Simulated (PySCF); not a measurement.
CH₈GeOSi. Atoms are numbered in the order given.

```xyz
12

Si    -0.4443    -1.1172     0.2905
Ge     1.2604     0.5406     0.0562
O     -1.8147    -0.7094    -0.5676
C     -2.5726     0.4435    -0.3332
H      0.0189    -2.4190    -0.2643
H     -0.7610    -1.2800     1.7480
H      0.8092     1.9010     0.6250
H      2.5276     0.1084     0.8203
H      1.6340     0.7462    -1.4241
H     -2.9712     0.4778     0.6980
H     -3.4265     0.4516    -1.0272
H     -1.9895     1.3685    -0.5021
```
Charge 0, spin multiplicity 1.

Geometry optimised at PBE0-D3(BJ)/def2-SVP. The structure was generated by enumeration, and PubChem lists no compound with its InChIKey, so it may never have been made. The values are those of a single conformer.

All values below come from PySCF with M06-2X/def2-TZVP.

ESP charges are fitted to the potential on shells at 1.4 to 2.0 van der Waals radii. Atomic charges (e):

| atom | Mulliken | Löwdin | ESP fit | meta-Löwdin | IAO |
|---|---|---|---|---|---|
| Si1 | 0.31 | 0.03 | 0.31 | 0.67 | 0.77 |
| Ge2 | -0.10 | 0.26 | 0.04 | 0.15 | 0.23 |
| O3 | -0.38 | 0.04 | -0.27 | -0.63 | -0.66 |
| C4 | -0.25 | -0.38 | -0.28 | -0.10 | -0.18 |
| H5 | -0.02 | -0.03 | -0.05 | -0.09 | -0.12 |
| H6 | -0.03 | -0.04 | -0.06 | -0.12 | -0.15 |
| H7 | 0.01 | -0.07 | -0.04 | -0.07 | -0.10 |
| H8 | 0.02 | -0.06 | -0.03 | -0.07 | -0.09 |
| H9 | 0.02 | -0.07 | -0.02 | -0.07 | -0.09 |
| H10 | 0.14 | 0.11 | 0.13 | 0.10 | 0.12 |
| H11 | 0.14 | 0.11 | 0.14 | 0.12 | 0.15 |
| H12 | 0.13 | 0.10 | 0.12 | 0.10 | 0.12 |
